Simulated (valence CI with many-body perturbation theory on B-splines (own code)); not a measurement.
Ra LXVI: one-electron terms

Calculated by relativistic CI+MBPT: five valence electrons over a frozen Dirac-Fock core [Ar], a basis of 7 s, 7 p, 8 d, 6 f, 4 g, 1 h functions for each j, with the one-electron correlation potential Σ1, the two-electron term Σ2, the three-electron term Σ3, Breit, model QED; selected CI, second order for the rest, scaled by the run's own slope (own B-spline code, finite nucleus).

The last digits are not significant, and no measured levels were compared; by estimate large intervals hold to a few tenths of a per cent, small ones and those within an open d or f shell to about a per cent. Excitations out of the core, of the other parity, are not computed and may begin above about 316 eV (a cautious bound); beyond it only levels of the ground parity were kept, without lifetimes. Only levels of the ground parity were solved; by the run's estimate the other parity begins above the list, which can be wrong where configurations are misplaced.

These are the spectroscopic orbitals of the CI (the correlating ones are not listed), shaped by the core and the other valence electrons. h is the expectation value of the core's Dirac-Fock operator, without the valence repulsion; Σ1 is computed up to l = 3 at one energy for each symmetry, that of its lowest orbital but kept below the first core excitation, so for empty shells it is not the orbital's own correlation shift; Breit and QED include the response of the core.

```csv
Orbital,h (hartree),Σ1 (cm⁻¹),Breit (cm⁻¹),QED (cm⁻¹),⟨r⟩ (bohr)
4s1/2,-185.71,-8930,31622,25062,0.2925
5s1/2,-114.17,-3433,15208,12384,0.4759
6s1/2,-77.238,-1724,8288,6924,0.7058
4p1/2,-181.5,-11446,50326,2710,0.2859
5p1/2,-112.08,-4166,24724,1372,0.4716
6p1/2,-76.055,-2059,13537,777,0.7039
4p3/2,-170.03,-10005,26319,4211,0.3070
5p3/2,-106.46,-3895,13249,2154,0.4977
6p3/2,-72.894,-1973,8391,1229,0.7353
3d3/2,-303.35,-22634,61806,-3639,0.1340
4d3/2,-164.57,-11645,23666,-977,0.2867
5d3/2,-103.8,-4530,11587,-427,0.4830
3d5/2,-296.85,-19209,33494,-291,0.1385
4d5/2,-162.04,-10693,12844,225,0.2922
5d5/2,-102.53,-4080,6264,163,0.4897
4f5/2,-157.22,-29111,4331,-909,0.2575
5f5/2,-100.29,-11286,1906,-428,0.4586
4f7/2,-156.24,-21003,820,-344,0.2601
5f7/2,-99.77,-8187,498,-141,0.4617
5g7/2,-98.43,,403,-141,0.4107
5g9/2,-98.173,,-12.7,3.9,0.4124
```

Among the shells of the start configuration 3d5, Σ1 is largest in size for 3d3/2, where it is 0.034 % of h.

Lowest root of each symmetry, sizes in configuration state functions:

```json
{"J": "1/2", "Parity": "even", "Roots": "4", "Reference": "74", "Variational": "17716", "Second order": "1823", "Change by selected CI (cm⁻¹)": "-24598", "Change by second order (cm⁻¹)": "-2"}
{"J": "3/2", "Parity": "even", "Roots": "7", "Reference": "127", "Variational": "25661", "Second order": "74942", "Change by selected CI (cm⁻¹)": "-22476", "Change by second order (cm⁻¹)": "-38"}
{"J": "5/2", "Parity": "even", "Roots": "10", "Reference": "152", "Variational": "27023", "Second order": "145689", "Change by selected CI (cm⁻¹)": "-22862", "Change by second order (cm⁻¹)": "-116"}
{"J": "7/2", "Parity": "even", "Roots": "7", "Reference": "137", "Variational": "24685", "Second order": "22923", "Change by selected CI (cm⁻¹)": "-21554", "Change by second order (cm⁻¹)": "-232"}
{"J": "9/2", "Parity": "even", "Roots": "5", "Reference": "107", "Variational": "25065", "Second order": "18958", "Change by selected CI (cm⁻¹)": "-22413", "Change by second order (cm⁻¹)": "-191"}
{"J": "11/2", "Parity": "even", "Roots": "3", "Reference": "67", "Variational": "25112", "Second order": "11142", "Change by selected CI (cm⁻¹)": "-21189", "Change by second order (cm⁻¹)": "-43"}
{"J": "13/2", "Parity": "even", "Roots": "1", "Reference": "35", "Variational": "19664", "Second order": "6534", "Change by selected CI (cm⁻¹)": "-19909", "Change by second order (cm⁻¹)": "-9"}
```

Timing: the calculation behind this took 43 s of wall time on one thread of Intel Xeon at 2.3 GHz. The host was shared with other jobs, which can slow a run.
